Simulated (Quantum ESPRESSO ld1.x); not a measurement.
Fm4+, 96 electrons, occupied as [Rn] 5f9 6d1 (not the ground configuration). Calculated with ld1.x of Quantum ESPRESSO 7.5: scalar-relativistic Kohn-Sham, LDA (Slater exchange, Perdew-Zunger correlation), spin-polarised, spherical densities, point nucleus; open shells are filled with parallel spins first.

Unscreened Slater integrals over Kohn-Sham orbitals (cm^-1). They are taken over the spin-up orbitals. Empty in this configuration: 7s.

integral,value
"F0(6d,6d)",97493
"F2(6d,6d)",53147
"F4(6d,6d)",36017
"F0(6d,5f)",118850
"F2(6d,5f)",39479
"F4(6d,5f)",20801
"G1(6d,5f)",18181
"G3(6d,5f)",14995
"G5(6d,5f)",11717
"F0(6d,6p)",110350
"F2(6d,6p)",55008
"G1(6d,6p)",61424
"G3(6d,6p)",38940
"F0(6d,6s)",115700
"G2(6d,6s)",30550
"F0(6d,7s)",82809
"G2(6d,7s)",28859
"F0(5f,5f)",199590
"F2(5f,5f)",100550
"F4(5f,5f)",66226
"F6(5f,5f)",48845
"F0(5f,6p)",153020
"F2(5f,6p)",66121
"G2(5f,6p)",39149
"G4(5f,6p)",29782
"F0(5f,6s)",176390
"G3(5f,6s)",52558
"F0(5f,7s)",93880
"G3(5f,7s)",5958.0
"F0(6p,6p)",133590
"F2(6p,6p)",73438
"F0(6p,6s)",145580
"G1(6p,6s)",89484
"F0(6p,7s)",88996
"G1(6p,7s)",10942
"F0(6s,6s)",163500
"F0(6s,7s)",91755
"G0(6s,7s)",4757.2
"F0(7s,7s)",74954

Derived for the open shells (J is the average intra-shell exchange parameter used in DFT+U). 5f: F4/F2 = 0.659, F6/F2 = 0.486, J = (286 F2 + 195 F4 + 250 F6)/6435 = 8374 cm^-1. 6d: Racah B = F2/49 - 5 F4/441 = 676.3 cm^-1, C = 35 F4/441 = 2858 cm^-1, C/B = 4.23, F4/F2 = 0.678, J = (F2 + F4)/14 = 6369 cm^-1.

The run behind this took 1.2 s (wall time) on one thread of Intel Xeon at 2.6 GHz. The host was shared with other jobs, which can slow a run.
